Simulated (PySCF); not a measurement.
## [Tm(MeCN)]3+ at several levels of theory

Computed with PySCF 2.14.0 (density fitting, no spin-orbit coupling) at the geometry relaxed with PBE0:

```xyz
7
[Tm(MeCN)]3+ (singlet in the valence; each metal's 4f electrons, 12 of them, lie in its core potential, out of spins and levels)
Tm    0.0000    0.0000   -0.4062
N     0.0000    0.0000    1.6800
C     0.0000    0.0000    2.8701
C    -0.0001    0.0000    4.2668
H    -1.0505    0.0000    4.6493
H     0.5251   -0.9097    4.6493
H     0.5251    0.9097    4.6493
```

| level | basis | state | HOMO (eV) | gap (eV) | charge on Tm1 (e) | population of f-type functions on Tm1 (polarisation alone where 4f lies in the core) | dipole about the centre of mass (D) | largest force component (eV/Å) |
| --- | --- | --- | --- | --- | --- | --- | --- | --- |
| PBE0 | Tm lcecp-1-SVP with ECP58, N def2-SVP, C def2-SVP, H def2-SVP | singlet | -24.43 | 5.72 | 2.32 | 0.02 | 6.65 | 0.01 |
| M06-L | the same | singlet | -23.30 | 4.28 | 2.35 | 0.02 | 6.70 | 0.66 |
| wB97X | the same | singlet | -26.61 | 10.35 | 2.36 | 0.02 | 5.83 | 0.84 |

In the lcecp rows the 4f levels are missing from HOMO and gap, and the state counts the valence alone.

Charges are Mulliken's, which hang on the basis. The relaxation used the grid (50, 194), these runs (75, 302) or, all-electron (x2c bases, spin-free X2C Hamiltonian), (99, 590).

Q: What does PBE0 with Tm lcecp-1-TZVP with ECP58, N def2-TZVP, C def2-TZVP, H def2-TZVP give here?

A: state singlet, HOMO (eV) -24.38, gap (eV) 5.74, charge on Tm1 (e) 2.45, population of f-type functions on Tm1 (polarisation alone where 4f lies in the core) 0.02, dipole about the centre of mass (D) 6.71, largest force component (eV/Å) 0.72. Time: 11 s on 2 threads of Arm Neoverse V2 (shared host), from free ions and atoms.

In the first row's basis the gap widens with exact exchange: 4.3 eV for M06-L (none); 5.7 eV for PBE0 (a fixed share); 10.4 eV for wB97X (rising or full at long range).

An lcecp potential fixes the number of 4f electrons, so in runs with it no electron can move into or out of that shell.
